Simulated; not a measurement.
Program: an electronic-structure code.

Input file:

```yaml
crystal:
  periodic: [false, false, false]
  atoms:
    - { symbol: Al, position_ang: [0.00662, 0.175576, 0.208826] }
    - { symbol: Cl, position_ang: [-0.002968, 0.819657, 2.222693] }
    - { symbol: Cl, position_ang: [1.832286, 0.051553, -0.846576] }
    - { symbol: Cl, position_ang: [-1.817333, -0.033415, -0.83594] }
    - { symbol: H, position_ang: [0.075441, -2.24646, 0.505661] }
    - { symbol: H, position_ang: [0.049853, -2.032511, 1.240335] }
basis:
  gaussian: { orbitals: cc-pVDZ }
hamiltonian:
  xc: b3lyp
neb:
  order_check: false
  images: 3
  f_tol: 0.05
  max_iterations: 8
  climbing: true
  final_atoms:
    - { symbol: Al, position: [0.02739226, -0.61264319, -0.42537102] }
    - { symbol: Cl, position: [0.0163688, -0.00512571, 2.25888912] }
    - { symbol: Cl, position: [1.82213439, 0.42249675, -0.94536039] }
    - { symbol: Cl, position: [-1.82139542, 0.32434677, -0.94235793] }
    - { symbol: H, position: [0.06823597, -2.15012761, -0.10593054] }
    - { symbol: H, position: [0.03116301, -1.244547, 2.65512975] }
  initial_path: idpp
```

Launched with:

```bash
$ dft run input.yaml --threads 2 --pin off --max-ram 3072MiB --backend cpu --events-out ev --progress --plain --runs-dir out
```

Problem. Does this input run?

Solution. The program refused the input.

```
Error: 6 input errors — fix all and re-run
  1. invalid value for `neb.final_atoms`: atom 0 takes position alone, and under basis.gaussian position_ang alone
  2. invalid value for `neb.final_atoms`: atom 1 takes position alone, and under basis.gaussian position_ang alone
  3. invalid value for `neb.final_atoms`: atom 2 takes position alone, and under basis.gaussian position_ang alone
  4. invalid value for `neb.final_atoms`: atom 3 takes position alone, and under basis.gaussian position_ang alone
  5. invalid value for `neb.final_atoms`: atom 4 takes position alone, and under basis.gaussian position_ang alone
  6. invalid value for `neb.final_atoms`: atom 5 takes position alone, and under basis.gaussian position_ang alone
```

Time and hardware: the B3LYP/cc-pVDZ path search behind this (6 atoms in its input) lasted 0.03 s of wall time on 2 threads of Intel Xeon at 2.6 GHz (Ice Lake). The host was shared, and the program was a development build.
